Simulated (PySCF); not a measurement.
A GIAO shielding run with PySCF 2.14.0 with density-fitted response routines (density fitting, scalar relativity only through the core potential, gas phase) on RuCp(CO)2(eta1-allyl), C10H10O2Ru:

```
$ OMP_NUM_THREADS=2 python probes_run.py task.json out

{"job": {"kind": "nmr", "xc": "B3LYP", "basis": {"default": "pcSseg-1", "Ru": "def2-TZVP"}, "pop": false}, "charge": 0, "multiplicity": 1}
Ru     0.205668     0.543955     0.260044
C      0.101314     1.723686     2.196670
C      1.174983     0.805268     2.287559
C      0.636031    -0.523762     2.203179
C     -0.775206    -0.406404     2.075883
C     -1.114369     0.971710     2.053737
H      0.181781     2.808608     2.239755
H      2.226767     1.059439     2.410849
H      1.197388    -1.453943     2.267213
H     -1.475174    -1.234736     1.977593
H     -2.119297     1.383621     1.980467
C      1.733171     0.233289    -0.738645
O      2.705049     0.042003    -1.317904
C     -0.368418     1.824398    -0.947181
O     -0.728172     2.649635    -1.661645
C     -0.784508    -0.962531    -0.903061
C     -0.610848    -0.879219    -2.369365
C      0.144023    -1.688344    -3.122253
H     -1.848022    -0.853420    -0.637270
H     -0.420045    -1.929381    -0.522587
H     -1.143890    -0.060364    -2.871482
H      0.705537    -2.519090    -2.681285
H      0.233476    -1.544791    -4.202008
```

Hardware: 2 threads of an AMD EPYC 7571, shared host. The job also computes ring-centre shieldings.

(1) How large is the calculation?

(2) How long does it take, and how much memory does it need?

## Answers

(1) 102 electrons, 294 basis functions and 1563 auxiliary functions.

(2) 2.7 min of wall time, with 16 SCF cycles and 5 response iterations; peak memory 2.4 GiB. Times on a shared host scatter by some tens of per cent.
